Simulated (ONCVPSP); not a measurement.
Building the ONCV potential for K (PBE, scalar-relativistic).

```
Element                 : K (Z = 19)
Generator               : ONCVPSP 4.0.1
Type                    : optimised norm-conserving Vanderbilt (ONCV)
Functional              : PBE
Relativity              : scalar-relativistic
Frozen core             : [Ne]
Valence charge          : 9
Reference configuration : 3s2 3p6 4s0.75 4p0.25
Partial waves           : 3s+4s: rc 1.85 bohr, ncon 3, nbas 7, qcut 5.8 1/bohr, 2 projectors; 3p+4p: rc 2.65 bohr, ncon 3, nbas 7, qcut 6 1/bohr, 3 projectors, debl 2.2 Ha; d scattering state at 0.03 Ha: rc 2.00 bohr, ncon 4, nbas 9, qcut 4.9 1/bohr, 2 projectors, debl 2.7 Ha
Local potential         : polynomial inside 1.65 bohr (lpopt 5, dvloc0 1 Ha)
Core correction         : Teter function, fcfact 2.75, rcfact 1.4
```

All-electron outer shells of the reference configuration (PBE, scalar-relativistic, ld1.x):

```csv
shell,level (eV),outermost node (bohr),outermost maximum (bohr)
2p,-280.50,–,0.26
3s,-35.72,0.48,1.08
3p,-19.19,0.45,1.15
4s,-2.50,1.58,4.13
4p,-0.97,1.87,5.79
```

Results:

| Property | Result |
| --- | --- |
| Cutoffs needed | 11 Ha and 14 Ha (the cutoffs (Ha) at which the residual kinetic energy of the hardest occupied pseudo-wave falls to 1 and 0.1 mHa per electron) The cutoffs count occupied waves only; projector 2 of the d channel, the hardest unoccupied one, needs 91 Ha at the loose tolerance. |
| Ghost test | no bound ghost flagged; no localised positive-energy state flagged |
| Largest excitation error | +41 meV (all-electron minus pseudo) for 3s2 3p5 4s1 4p0, out of 4 test configurations |
| rms error of d²Exc/dni dnj | 1.22 mHa without and 0.66 mHa with the model core |

Generation and tests took about 4.2 s on one core of a shared server CPU.
